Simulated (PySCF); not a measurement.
Run record: EPR job, `B[C@H]1[C](Cl)C12CC2` [radical].

Computed with UKS B3LYP, pcH-1 on B C Cl H, non-relativistic, mean-field spin-orbit, GIAO (PySCF 2.14.0). Geometry: GFN2-xTB. A driver script takes a list of jobs; this job's settings line and coordinates (Å) are shown.

Command:
```bash
OMP_NUM_THREADS=1 python probes_run.py task.json out
```

Input:
```
{"job": {"kind": "epr", "basis": "pcH-1"}, "charge": 0, "multiplicity": 2}
B      1.996153     0.551575    -0.687769
C      1.025573    -0.595740    -0.353132
C      0.633605    -0.859231     1.078979
Cl     1.317288    -0.284950     2.514971
C     -0.369847    -0.313814     0.239157
C     -1.353566     0.804356     0.205962
C     -1.755837    -0.586020    -0.214755
H      2.828633     0.405772    -1.494688
H      1.893129     1.566478    -0.114848
H      1.053417    -1.498739    -0.958828
H     -1.229757     1.556432    -0.559312
H     -1.721933     1.187163     1.146052
H     -2.398134    -1.156060     0.441014
H     -1.919402    -0.777696    -1.264969
```

Question: Give the output.

Answer: 
```
UKS, coarse grid
  cycle   1  E = -679.61106407  |g| = 2.90e-01
  cycle   2  E = -679.59524359  |g| = 3.41e-01
  cycle   3  E = -679.65146204  |g| = 7.67e-02
  cycle   4  E = -679.65404684  |g| = 3.24e-02
  cycle   5  E = -679.65460296  |g| = 9.93e-03
  cycle   6  E = -679.65466310  |g| = 4.70e-03
  cycle   7  E = -679.65467890  |g| = 1.63e-03
  cycle   8  E = -679.65468013  |g| = 7.23e-04
UKS, final grid
  cycle   1  E = -679.65463228  |g| = 9.39e-04
  cycle   2  E = -679.65463172  |g| = 1.46e-03
  cycle   3  E = -679.65463272  |g| = 1.17e-04
  cycle   4  E = -679.65463272  |g| = 4.79e-05
  cycle   5  E = -679.65463273  |g| = 3.17e-05
  cycle   6  E = -679.65463273  |g| = 6.73e-06
E = -679.65463273 Eh   <S^2> = 0.7538 (exact 0.7500)
g shifts (ppm)      1          2          3
  rmc          -185       -185       -185
  gc             16          5         -4
  oz_so        -447       6051       6584
  total        -617       5871       6394
hyperfine (MHz)  atom isotope    a_iso     a_fc   dipolar eigenvalues
    0   11B       9.19       9.20     -3.94     -1.63      5.57
    1   13C     -11.94     -11.99     -5.40     -1.89      7.29
    2   13C     401.32     400.90    -66.41    -61.47    127.88
    3  35Cl      21.04      20.93    -31.46    -23.84     55.30
    4   13C      -6.69      -6.72     -6.03     -2.47      8.50
    5   13C       9.23       9.23     -4.10     -3.87      7.96
    6   13C      21.18      21.18     -4.71     -4.40      9.11
    7    1H      -2.86      -2.86     -2.09     -1.23      3.32
    8    1H      -0.47      -0.47     -1.84     -1.60      3.44
    9    1H      65.54      65.53     -6.20     -3.59      9.79
   10    1H      12.14      12.14     -3.10      0.10      3.00
   11    1H      -3.67      -3.68     -2.94     -0.87      3.81
   12    1H       1.23       1.23     -3.63     -0.81      4.44
   13    1H      -3.04      -3.05     -2.78     -1.50      4.28
```

rmc, gc and oz_so are the mass-correction, gauge-correction and orbital-Zeeman/spin–orbit parts of the g shift along its three principal axes; a_iso is the isotropic hyperfine coupling and a_fc its Fermi-contact part. Atoms in this output count from 0.

Question: How far is ⟨S²⟩ from the pure-spin value?

Answer: S = 0.5 gives S(S+1) = 0.75; the run has 0.7538, 0.0038 more.

In short: ⟨S²⟩ 0.754; g_iso 2.0062.

Geometry: GFN2-xTB, one conformer, isolated molecule.

Question: Estimate the wall time. Hardware: one thread of an Arm Neoverse V2, no GPU, shared host with 96 logical CPUs at a one-minute load of 24. And the peak memory of the process?

Answer: About 53 s (density and orbital grids were written too), with 0.97 GiB resident at the peak, the Python interpreter and its libraries included.
Labels such as C1 count atoms from 1, the log's own numbers from 0.
